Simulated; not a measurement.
Values are calculated unless marked as measured or tabulated.
Species: the radon ion Rn3+. Configuration: [Hg] 6p3.

Level of theory: non-relativistic Kohn-Sham, PBE, spin-unpolarised, spherical densities, point nucleus; relativity is left out, which matters for an element this heavy (a radial shooting solver on a logarithmic mesh with Libxc functionals).

Energy parts (hartree):
total: -21868.3223
kinetic: 21863.6021
electron-nucleus: -51879.2688
Hartree: 8537.5490
exchange-correlation: -390.2046

Orbitals (lengths in bohr, moments of r in powers of bohr):
orbital  occ.  eigenvalue (hartree)      <r>
1s          2             -3207.957  0.01759
2s          2             -547.9863  0.07383
2p          6             -528.7907  0.06231
3s          2             -134.5639   0.1849
3p          6             -125.3267   0.1757
3d         10             -108.0800   0.1527
4s          2             -32.41062   0.4002
4p          6             -28.26881   0.4013
4d         10             -20.58875   0.4017
4f         14             -10.07365   0.3992
5s          2              -7.01711   0.8591
5p          6              -5.53175   0.9079
5d         10              -3.02444    1.056
6s          2              -1.63361    1.974
6p          3              -1.25113    2.222

The highest occupied level is 6p at -34.045 eV. Summed over all electrons, <r^2> = 51.66 bohr^2, which gives a Langevin (diamagnetic) susceptibility term of -40.9 x 10^-6 cm^3/mol.

The calculation behind this needed 0.14 s on one thread (processor not recorded).
